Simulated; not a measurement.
**Relative stability**

The two ends of one reaction step of CH13FOSi4Zn, singlet (PBE0-D4/def2-TZVP).

A:

```
21
angstrom
Zn -0.9943 1.8125 1.0215
C -1.2558 0.6656 3.6708
O -0.5626 0.2466 0.3456
Si 0.2603 -0.3545 -0.9414
Si -0.6644 0.3717 -2.9754
Si 0.2052 -2.6965 -0.8773
Si 2.5004 0.3530 -0.9236
H -1.6101 1.6929 3.5508
F -1.4532 3.3874 1.6082
H -1.6909 -0.0008 2.9231
H -0.1675 0.6275 3.6046
H -1.5595 0.3189 4.6583
H 0.1675 -0.0867 -4.1217
H -0.7179 1.8632 -2.9986
H -2.0530 -0.1345 -3.1598
H 0.9588 -3.2246 -2.0488
H -1.1924 -3.2052 -0.9447
H 0.8381 -3.2163 0.3661
H 3.2026 -0.0815 -2.1622
H 2.5515 1.8432 -0.8509
H 3.2370 -0.1819 0.2556
```

B:

Zn1  (-0.499, 0.566, 2.257)
C2  (-1.383, 0.713, 3.957)
O3  (0.620, 0.436, 0.851)
Si4  (0.784, -0.120, -0.657)
Si5  (-0.595, 1.055, -2.165)
Si6  (0.137, -2.366, -0.903)
Si7  (2.976, 0.117, -1.458)
H8  (-2.273, 0.799, -0.168)
F9  (-2.447, 0.718, 0.752)
H10  (-2.003, -0.168, 4.131)
H11  (-0.667, 0.801, 4.775)
H12  (-2.031, 1.592, 3.961)
H13  (-0.614, 0.461, -3.528)
H14  (-0.291, 2.508, -2.267)
H15  (-2.036, 0.998, -1.708)
H16  (0.272, -2.793, -2.324)
H17  (-1.289, -2.540, -0.499)
H18  (0.964, -3.269, -0.055)
H19  (3.025, -0.355, -2.870)
H20  (3.414, 1.540, -1.424)
H21  (3.935, -0.692, -0.657)
(Å)

Computed with an electronic-structure code (basis: def2-TZVPP); correlated methods freeze the cores. The 3s and 3p shells of Cu and Zn are frozen; filled d shells are correlated. B3LYP uses VWN-RPA correlation.

(1) Which structure is lower at CCSD(T), and by how much? (An estimate is asked for; the value comes from the calculation.)

The T1 diagnostic stays at or below 0.016.

Answers

(1) By the calculation: A, by 0.478 eV (electronic energy, against the other). By their contacts, A is a complex of ZnSi₄H₉OF ([F][Zn][O][Si]([SiH3])([SiH3])[SiH3]) + CH₄ and B is a complex of CH₁₂OSi₄Zn ([CH3][Zn][O][Si]([SiH3])([SiH3])[SiH3]) + HF.

All methods give the same order:

```json
{"method": "SPW92", "E(B) − E(A) (eV)": "0.148"}
{"method": "PBE-D4", "E(B) − E(A) (eV)": "0.356"}
{"method": "BLYP-D4", "E(B) − E(A) (eV)": "0.462"}
{"method": "r2SCAN-D4", "E(B) − E(A) (eV)": "0.472"}
{"method": "B97M-V", "E(B) − E(A) (eV)": "0.548"}
{"method": "PBE0-D4", "E(B) − E(A) (eV)": "0.393"}
{"method": "B3LYP-D4", "E(B) − E(A) (eV)": "0.474"}
{"method": "r2SCAN0-D4", "E(B) − E(A) (eV)": "0.464"}
{"method": "BHLYP-D4", "E(B) − E(A) (eV)": "0.544"}
{"method": "CAM-B3LYP-D4", "E(B) − E(A) (eV)": "0.497"}
{"method": "wB97X-V", "E(B) − E(A) (eV)": "0.528"}
{"method": "wB97M-V", "E(B) − E(A) (eV)": "0.441"}
{"method": "B2PLYP", "E(B) − E(A) (eV)": "0.515"}
{"method": "PBE-QIDH", "E(B) − E(A) (eV)": "0.456"}
{"method": "RPA on PBE", "E(B) − E(A) (eV)": "0.509"}
{"method": "HF", "E(B) − E(A) (eV)": "0.836"}
{"method": "MP2", "E(B) − E(A) (eV)": "0.430"}
{"method": "CCSD", "E(B) − E(A) (eV)": "0.527"}
{"method": "CCSD(T)", "E(B) − E(A) (eV)": "0.478"}
```

Labels in which every atom is bracketed show which atoms are joined, not bond orders.

For scale, one of the runs: CCSD(T)/def2-TZVPP, 507 basis functions, launched by `dft run in.yaml --threads 4 --pin off --events-out ev --progress --plain --max-ram 66560MiB --backend cuda --devices 0, --max-vram 37GiB`. The run took 65 s on 4 CPU threads of an AMD EPYC 7R13 and a share of one NVIDIA H100 (shared host), with 1.4 GiB of host memory at its peak.
